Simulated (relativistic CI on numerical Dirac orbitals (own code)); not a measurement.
# Radial parameters of Sg⁶⁰⁺

These numbers are calculated, not measured: Dirac-Coulomb-Breit CI, orbitals from a KLI potential per configuration, model QED (radiative potential, 1s self-energy scaled to tabulated hydrogen-like ionisation energies), unscaled Slater integrals (own radial code, finite nucleus).

Slater integrals F^k, G^k are unscaled and averaged over j, outside the closed core [Ar] 3d10; ζ comes from projecting the Hamiltonian with its Breit term on Σ l·s of the shell.

- 4s2 4p6 4d9 4f: ζ(4d) = 363200, F^2(4d,4f) = 387460, F^4(4d,4f) = 250710, G^1(4d,4f) = 374770, G^3(4d,4f) = 264850, G^5(4d,4f) = 196570, ζ(4f) = 80354 cm⁻¹; <r>(4d) = 0.2596, <r^2>(4d) = 0.07726, <r>(4f) = 0.2379, <r^2>(4f) = 0.06393 (bohr units).
- 4s2 4p5 4d10 4f: ζ(4p) = 3.3424e+06, F^2(4p,4f) = 395090, G^2(4p,4f) = 302840, G^4(4p,4f) = 224730, ζ(4f) = 80152 cm⁻¹; <r>(4p) = 0.2561, <r^2>(4p) = 0.07482, <r>(4f) = 0.2379, <r^2>(4f) = 0.06393 (bohr units).
- 4s 4p6 4d10 4f: G^3(4s,4f) = 288440, ζ(4f) = 80775 cm⁻¹; <r>(4s) = 0.2395, <r^2>(4s) = 0.0649, <r>(4f) = 0.2378, <r^2>(4f) = 0.06386 (bohr units).

Averages of the first 10 configurations, taken without configuration mixing, which lowers the lowest level and can move excited configurations by several eV; other configurations of the list can lie among them:

| Configuration | Parity | States | Average energy above the lowest level (eV) |
| --- | --- | --- | --- |
| 4s2 4p6 4d10 | even | 1 | 0.2 |
| 4s2 4p6 4d9 4f | odd | 140 | 428.3 |
| 4s2 4p5 4d10 4f | even | 84 | 1034.9 |
| 4s 4p6 4d10 4f | odd | 28 | 1668.1 |
| 4s2 4p6 4d9 5s | even | 20 | 1145.7 |
| 4s2 4p6 4d9 5p | odd | 60 | 1420.6 |
| 4s2 4p6 4d9 5d | even | 100 | 1687.1 |
| 4s2 4p5 4d10 5s | odd | 12 | 1753.8 |
| 4p6 4d10 4f2 | even | 91 | 3340.8 |
| 4p6 4d9 4f3 | odd | 3640 | 3770.3 |

Time and hardware: the calculation behind this took 3.2 s on one thread of Arm Neoverse N1. The host was shared, so the time is rough.
